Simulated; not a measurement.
Task: Charge is removed step by step from the 3p3/2 level of Rn2+, starting from [Ne] 3s2 3p(1/2: 2, 3/2: 4) 3d10 4s2 4p6 4d10 4f14 5s2 5p6 5d10 6s2 6p4. All-electron calculation, Dirac Kohn-Sham, PBEsol, spin-unpolarised, spherical densities, finite nucleus; open shells fill j = l - 1/2 first; Fermi nuclear charge, rms radius 5.6915 fm. Program: a radial shooting solver on a logarithmic mesh with Libxc functionals. At the starting occupation the eigenvalue is -3479.4 eV. Estimate the energy to remove one whole electron from this level, the eigenvalue at the end, and how far E(n) bends from a straight line.

Result: Delta-SCF 3517.6 eV; final eigenvalue -3556.2 eV; the deviation from the straight line is -9.601 eV at 0.5 electron removed, the largest on the grid computed. Slater's transition state (half an electron removed) gives 3517.5 eV. Integrating minus the eigenvalue over the occupation (Janak's theorem) gives 3517.6 eV. The mean slope of the eigenvalue, de/dn, is 76.8 eV per electron.

Run times: 11 timed runs behind this took 0.22 to 0.23 s of wall time each (median 0.23 s), on one thread (processor not recorded).
